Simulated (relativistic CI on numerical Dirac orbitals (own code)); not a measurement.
# Inner-shell lines of At78+

These numbers are calculated, not measured: Dirac-Coulomb-Breit CI, KLI orbitals optimised for each configuration, model QED (radiative potential, 1s self-energy scaled to tabulated hydrogen-like ionisation energies), unscaled Slater integrals (own radial code, finite nucleus).

Configuration list: 1s2 2s2 2p3, 1s 2s2 2p4, 1s 2s2 2p3 3p, 1s2 2s 2p4, 1s 2s 2p5, 1s 2s 2p4 3p. Levels of other configurations are missing.

The table holds the strongest lines. The upper levels have an inner-shell vacancy. Auger decay, open to those above the ionisation limit, is not computed, and radiative decays to configurations outside the model are missing too. Absolute energies can be off by a few tenths of a per cent, so close lines can change order. LS names give the leading component, which can be well under half, for lower levels too. Brackets number the levels in order of energy.

```
   λ (Å)                   Upper                    Lower   A (s⁻¹)  gA (s⁻¹)
0.155915  1s 2s 2p5 4P°_5/2 [21]   1s2 2s 2p4 2D_5/2 [10]  1.41e+16  8.46e+16
0.155867  1s 2s2 2p4 4P_5/2 [14]  1s2 2s2 2p3 2D°_5/2 [3]  1.46e+16  8.76e+16
0.155829  1s 2s 2p5 4P°_5/2 [21]    1s2 2s 2p4 4P_3/2 [9]  1.66e+16  9.96e+16
0.155823  1s 2s2 2p4 4P_5/2 [14]  1s2 2s2 2p3 4S°_3/2 [2]  1.70e+16  1.02e+17
0.155744  1s 2s2 2p4 2D_5/2 [17]  1s2 2s2 2p3 2P°_3/2 [8]  2.13e+16  1.28e+17
0.155743  1s 2s 2p5 4P°_3/2 [26]   1s2 2s 2p4 4P_1/2 [13]  2.10e+16  8.42e+16
0.155729  1s 2s2 2p4 2P_3/2 [15]  1s2 2s2 2p3 2D°_5/2 [3]  2.61e+16  1.05e+17
0.150687  1s 2s 2p5 4P°_5/2 [21]    1s2 2s 2p4 4P_5/2 [5]  2.61e+16  1.56e+17
0.150633  1s 2s 2p5 2P°_1/2 [23]    1s2 2s 2p4 2P_3/2 [7]  4.64e+16  9.29e+16
 0.15062  1s 2s2 2p4 2P_3/2 [15]  1s2 2s2 2p3 2P°_3/2 [1]  5.39e+16  2.15e+17
0.150524  1s 2s2 2p4 2D_5/2 [17]  1s2 2s2 2p3 2D°_5/2 [3]  2.58e+16  1.55e+17
 0.15051  1s 2s2 2p4 4P_3/2 [18]  1s2 2s2 2p3 2D°_5/2 [3]  2.00e+16  8.01e+16
 0.15051  1s 2s 2p5 2P°_3/2 [22]    1s2 2s 2p4 4P_5/2 [5]  3.93e+16  1.57e+17
0.150468  1s 2s 2p5 4P°_3/2 [26]   1s2 2s 2p4 2D_5/2 [10]  4.09e+16  1.64e+17
0.150441  1s 2s 2p5 2P°_3/2 [24]    1s2 2s 2p4 2P_3/2 [7]  2.60e+16  1.04e+17
0.150413  1s 2s2 2p4 2P_1/2 [19]  1s2 2s2 2p3 4S°_3/2 [2]  4.48e+16  8.96e+16
0.150369  1s 2s 2p5 4P°_1/2 [27]    1s2 2s 2p4 4P_3/2 [9]  4.69e+16  9.38e+16
0.150335  1s 2s2 2p4 2D_3/2 [20]  1s2 2s2 2p3 2D°_5/2 [3]  2.35e+16  9.39e+16
0.150294  1s 2s2 2p4 2D_3/2 [20]  1s2 2s2 2p3 4S°_3/2 [2]  1.76e+16  7.02e+16
0.150269  1s 2s2 2p4 4P_1/2 [25]  1s2 2s2 2p3 2P°_3/2 [8]  5.49e+16  1.10e+17
```

Run time: the run behind this took 0.59 s on one thread (processor not recorded).
